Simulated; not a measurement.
Reactions of C$_{2}$H$_{4}$ClNOSi (`C[SiH](Cl)N=C=O`).

Isolated molecules relaxed with PBE0-D4/def2-TZVP; ΔE leaves out vibrations. CCSD(T)/CBS adds triple-zeta CCSD(T) − MP2 to the extrapolated MP2 energy (def2 sets, frozen cores). This one scheme is used for every species, atoms too. DFT in def2-TZVPP. B3LYP here is the variant with VWN-RPA as its local correlation; programs differ in this. No spin–orbit coupling; open shells (•) take unrestricted orbitals. Spin–orbit coupling would lower the free atoms: a little for C, Cl, O, Si. Bonds to Se are less sure, by a few kJ/mol each and by 10 to 20 or more in all where they break to atoms, as the def2 sets lack core-valence functions. Scalar relativity is left out up to krypton. One conformer a species, not always the lowest.

```tsv
reaction	CCSD/CBS(def2) (kJ/mol)	MP2/CBS(def2) (kJ/mol)	B3LYP-D4 (kJ/mol)	PBE-D4 (kJ/mol)
`C[SiH](Cl)N=C=O` → 2 C• + Cl• + 4 H• + N• + O• + Si•	4053	4271	4152	4284
`C[SiH](Cl)N=C=O` → Cl• + `C[SiH]N=C=O`•	482	514	465	475
`C[SiH](Cl)N=C=O` → `O[SiH](Cl)C1=CN1`	323	328	350	339
`C[SiH](Cl)N=C=O` + H–F → `C[SiH](F)Cl` + `N=C=O`	-44	-37	-47	-47
`C[SiH](Cl)N=C=O` + H₂ → `O=C=N[SiH2]Cl` + CH₄	-15	-6	-14	-9
`C[SiH](Cl)N=C=O` + `BN` → `BN[SiH](C)Cl` + `N=C=O`	48	49	49	45
`C[SiH](Cl)N=C=O` + `CB(O)[SeH]` → `COB(C)[SeH]` + `O=C=N[SiH2]Cl`	102	108	98	102
`C[SiH](Cl)N=C=O` + `C=N` → `C=N[SiH](C)Cl` + `N=C=O`	49	46	43	38
`C[SiH](Cl)N=C=O` + `[CH3][Al]([SiH3])[Cl]` → `O=C=N[SiH2]Cl` + `C[SiH2][Al]([CH3])[Cl]`	22	21	22	22
`C[SiH](Cl)N=C=O` + H–F → `O=C=N[SiH](F)Cl` + CH₄	-141	-137	-145	-132
```

(1) Give the CCSD(T)/CBS values in the same order. (Best estimate.)

Largest T1 diagnostic: 0.018, for `N=C=O`.

## Answers

(1) The program gave: 4138, 492, 320, -43, -11, 46, 102, 46, 22, -138 kJ/mol.

Wall times of runs on species here (2 to 13 atoms): PBE-D4/def2-TZVPP single point (18 runs), 0.1 to 3.9 s each; B3LYP-D4/def2-TZVPP single point (18 runs), 0.1 to 7 s each; PBE0-D4/def2-TZVP relaxation (18 runs), 0.15 s to 1.9 min each; PBE0-D4/def2-TZVP vibrational analysis (13 runs), 0.15 s to 3 min each. They ran on 2 to 4 threads of various AMD EPYC and Arm Neoverse processors (where recorded). Some hosts were shared, so the times are rough. The program was a development build.
